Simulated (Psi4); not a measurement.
The Psi4 input:
```
memory 2 GB

molecule mol {
-1 4
  Ge    0.000000    0.000000    0.000000
}

set basis cc-pvdz
set reference uks
set scf_type pk
set puream true
set d_convergence 1e-8
set dft_radial_points 99
set dft_spherical_points 590

energy('wb97x-v')
print_variables()
```

Q: Predict the number of basis functions from WB97X-V/cc-pVDZ (Psi4).

A: 27

Q: Give the total energy at the level WB97X-V/cc-pVDZ.

A: -4153.434480 Ry

Q: Estimate the <S^2> that WB97X-V/cc-pVDZ returns for this input.

A: 3.751

A gas-phase anion may not be bound at this level; its values then depend on the basis.

These values belong to the state on which the SCF converged, which isn't shown to be the lowest.
